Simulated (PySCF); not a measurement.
**Energy profile**

The step: CH₄BFO ([CH3][B]([OH])[F]) → BOF + CH₄; bonds formed: C2–H4; bonds broken: B1–C2, O3–H4 (atoms numbered as in the saddle structure below).

```
8
angstrom
B -0.9377 -0.0982 -0.4718
C 0.6224 0.1413 0.4346
O -0.7664 -0.7903 -1.5267
H 0.3374 -0.4920 -0.6784
F -1.9028 0.5142 0.1903
H 1.6287 -0.2251 0.1937
H 0.6702 1.2287 0.4572
H 0.3483 -0.2783 1.4010
```

Electronic energies by CCSD(T) at an estimated basis limit (MP2 extrapolated from triple and quadruple zeta, plus CCSD(T) − MP2 in triple zeta), on PBE0-D4/def2-TZVP structures; CH4BFO, closed shell; no counterpoise correction. Computed with PySCF 2.14 with density fitting (its default auxiliary sets; JK sets also for MP2 and CCSD(T)) (basis: def2-TZVPP and def2-QZVPP); correlated methods freeze the cores. Extrapolation: Hartree–Fock as exp(−7.88 √X), correlation as X^−2.97.

Task: Give the profile in eV, counted from the start structure. (An estimate is asked for; the value comes from the calculation.)

Result: The calculation gives:
```
                                                                                        point     eV
                                                                              start structure  0.000
                                                                                       saddle  2.941
                                                                                end structure  1.161
separated: BOF (linked as [O][B][F]; B1, O3, F5; singlet) + CH4 (C2, H4, H6, H7, H8; singlet)  1.211
```

T1 diagnostic: at most 0.016.

For scale, one of the runs: CCSD(T)/def2-TZVPP, 180 basis functions, launched by `OMP_NUM_THREADS=4 python run.py`. The run took 4.1 min on 4 CPU threads of an Arm Neoverse V2 (shared host), with 2 GiB of host memory at its peak.
